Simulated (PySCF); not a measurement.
Several orderings of computed values.

Species are written as SMILES; each is one conformer at its optimised geometry, gas phase, non-relativistic unless stated; the electronic structure was computed with PySCF and density fitting.

Dipoles, sizes and rotational constants follow the conformer. The torsions of the flexible species, by atom-mapped SMILES:
- `[CH:1]#[C:2][C@@H:3]1[CH2:4][C@:5]1([CH2:6][F:7])[S:8][SiH3:9]`: C4–C5–C6–F7 137°, C4–C5–S8–Si9 -147°
- `[CH2:1]=[CH:2][C@@H:3]1[O:4][C:5](=[O:6])[C:7]([CH3:8])=[C:9]1[F:10]`: C1–C2–C3–O4 -137°
- `[CH:1]#[C:2][C@@:3]1([CH3:4])[S:5][CH2:6][C@@H:7]1[C:8]([F:9])([F:10])[F:11]`: C6–C7–C8–F9 -167°
- `[CH3:1]/[CH:2]=[P:3]/[CH2:4][C:5]([CH3:6])([CH3:7])[CH3:8]`: C2–P3–C4–C5 126°, P3–C4–C5–C6 -60°
- `[CH2:1]=[CH:2][PH:3][C:4]([CH3:5])([CH3:6])[CH2:7][CH3:8]`: C1–C2–P3–C4 -115°, C2–P3–C4–C5 45°, P3–C4–C7–C8 -174°
- `[CH3:1][O:2][CH2:3][P@:4]([CH3:5])(=[O:6])[CH:7]1[CH2:8][CH2:9]1`: C1–O2–C3–P4 74°, O2–C3–P4–C5 52°, C3–P4–C7–C8 160°
- `[CH3:1][CH2:2][CH2:3][P-:4][C:5]([CH3:6])([CH3:7])[CH2:8][CH3:9]`: C1–C2–C3–P4 -176°, C2–C3–P4–C5 -170°, C3–P4–C5–C6 -168°, P4–C5–C8–C9 56°

The conformers of `CCP1CCCCC1` and `CC(C)[PH2+]C1CCCC1` aren't listed.

Question: Rank by HOMO energy, lowest first (PBE0/pcSseg-1 at GFN2-xTB geometries).
A. `C=C1C=CC(C#CC#CC)=C1`
B. `C#C[C@@H]1C[C@]1(CF)S[SiH3]`
C. `CC(C)[PH2+]C1CCCC1`
D. `CCP1CCCCC1`
E. `C=C[C@@H]1OC(=O)C(C)=C1F`

Answer: C (-12.86 eV), E (-7.99 eV), B (-6.86 eV), D (-6.46 eV), A (-6.12 eV).

Q: Give the two extremes of that set in hartree.

A: `CC(C)[PH2+]C1CCCC1`: -0.472 Eh; `C=C1C=CC(C#CC#CC)=C1`: -0.225 Eh.

Question: Rank by HOMO–LUMO gap, highest first (PBE0/pcSseg-1 at GFN2-xTB geometries).
A. `C#C[C@@]1([C@@H](C(F)(F)F)CS1)C`
B. `CC(CC)(C)PC=C`
C. `C=C[C@@H]1OC(=O)C(C)=C1F`
D. `C/C=P/CC(C)(C)C`
E. `CC(C)[PH2+]C1CCCC1`
F. `COC[P@](C)(=O)C1CC1`
G. `C#C[C@@H]1C[C@]1(CF)S[SiH3]`

Answer: E (8.80 eV), F (7.84 eV), G (7.28 eV), C (6.80 eV), B (6.34 eV), A (6.14 eV), D (5.69 eV).

Q: By how much do the two ends of that ranking differ?

A: By 3.11 eV, between `CC(C)[PH2+]C1CCCC1` and `C/C=P/CC(C)(C)C`.

Question: Rank by smallest rotational constant, highest first (GFN2-xTB).
A. `C#C[C@@H]1C[C@]1(CF)S[SiH3]`
B. `C=CPC(C)(C)CC`
C. `CCC[P-]C(C)(C)CC`
D. `C=C1C=CC(C#CC#CC)=C1`
E. `C/C=P/CC(C)(C)C`

Answer: B (0.966 GHz), A (0.839 GHz), E (0.786 GHz), C (0.648 GHz), D (0.328 GHz).

Q: Give the two extremes of that set in cm⁻¹.

A: `C=C1C=CC(C#CC#CC)=C1`: 0.0109 cm⁻¹; `C=CPC(C)(C)CC`: 0.0322 cm⁻¹.

Question: Rank by dipole moment, lowest first (PBE0/pcSseg-1 at GFN2-xTB geometries).
A. `C=C1C=CC(C#CC#CC)=C1`
B. `COC[P@](C)(=O)C1CC1`
C. `C#C[C@@H]1C[C@]1(CF)S[SiH3]`
D. `C=C[C@@H]1OC(=O)C(C)=C1F`
E. `C#C[C@@]1(C)SC[C@@H]1C(F)(F)F`
F. `C/C=P/CC(C)(C)C`

Answer: A (0.37 D), E (0.64 D), F (1.21 D), C (1.46 D), B (2.80 D), D (3.71 D).

Q: By how much do the two ends of that ranking differ?

A: By 3.34 D, between `C=C[C@@H]1OC(=O)C(C)=C1F` and `C=C1C=CC(C#CC#CC)=C1`.

Time and hardware: 10 timed runs behind this (PBE0/pcSseg-1 NMR shielding; inputs of 17 to 27 atoms) took 40 s to 3.2 min of wall time each (median 82 s), on one thread of Arm Neoverse V1 (where recorded). Some hosts were shared, so the times are rough.
